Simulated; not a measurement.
Reactions of `COBCN`.

Gas-phase electronic energies from the program, PBE0-D4/def2-TZVP geometries. CCSD(T)/CBS is the MP2 limit (def2-TZVPP, def2-QZVPP) plus CCSD(T) − MP2 in def2-TZVPP, frozen cores. This one scheme is used for every species. For Br outer-core shells are correlated without core-valence functions, which leaves a few kJ/mol of doubt a bond. Scalar relativity is left out up to krypton. One conformer a species, not always the lowest.

Q: Order these by ΔE at CCSD(T)/CBS, lowest first. (An estimate is asked.)
A. `COBCN` + `CCC(C)Cl` → `CCBCN` + `COC(C)Cl`
B. `COBCN` + H₂ → `BOC` + CH₃NH₂
C. `COBCN` + `[SiH3]C[O][ZnH]` → `CO[BH][ZnH]` + `NCOC[SiH3]`
D. `COBCN` + `C[SiH](N)Cl` → `CBCN` + `CO[SiH](N)Cl`
E. `COBCN` + `BBr` → `NCBBr` + `BOC`
F. `COBCN` + `OB(S)Cl` → `CSB(O)Cl` + `NCBO`

A: F (-0.64 eV), B (-0.21 eV), E (-0.12 eV), D (+0.39 eV), C (+1.25 eV), A (+1.70 eV).

Largest T1 diagnostic: 0.017, for `[SiH3]C[O][ZnH]`.

Wall times of runs on species here: CCSD(T)/def2-TZVPP single point (16 runs), 0.1 s to 16 min each. They ran on 2 to 4 threads of various AMD EPYC and Arm Neoverse processors (where recorded), plus one NVIDIA H100 GPU for 2 of the runs. Some shared hosts and GPUs; development build.
